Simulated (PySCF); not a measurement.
# Po²⁺ (polonium, charge +2): r2SCAN calculation

Configuration: [Xe] 4f14 5d10 6s1 6p2 6d1, one real determinant (an excited configuration). All numbers are calculated (PySCF 2.14, a scalar-relativistic core potential, in aug-cc-pwCVDZ-PP with ECP60MDF (6s5p4d1f, 48 functions)).

```json
{
  "Total energy": "-236.0981 hartree",
  "One-electron energy": "-392.4464 hartree",
  "Hartree (Coulomb) energy": "174.0720 hartree",
  "Exchange-correlation energy": "-17.7238 hartree",
  "⟨S²⟩": "6.0029",
  "⟨L²⟩": "5.095",
  "Sum of ⟨r⟩": "29.78 bohr",
  "Sum of ⟨r²⟩": "57.85 bohr²",
  "Traceless quadrupole moment −½Σ⟨3z² − r²⟩ along its main axis": "-6.86 e·bohr²"
}
```

```tsv
shell	electrons	mean orbital energy (eV)	spread (eV)	rms radius, mean of both spins (bohr)
5s α	1	-198.71	0	0.870
5s β	1	-198.12	0	0.870
5p α	3	-133.40	0.464	0.985
5p β	3	-132.94	0.607	0.985
5d α	5	-57.345	0.375	1.25
5d β	5	-56.427	0.635	1.25
6s α	1	-39.183	0	2.06
6p α	2	-25.630	0	2.50
6d α	1	-12.655	0	4.27
```

⟨L²⟩ = 5.09 against 12 for a pure F term, so this real determinant mixes terms. Energies and moments cover only the electrons outside the core potential. Spin-orbit coupling is strong in this species (close to jj coupling), so the high-spin LS determinant is a model state, not a physical level. The outer electron is Rydberg-like, and this basis confines it to a smaller radius and binds it less than a complete one would. The s, p, d and f populations moved away from the nominal configuration during the SCF.
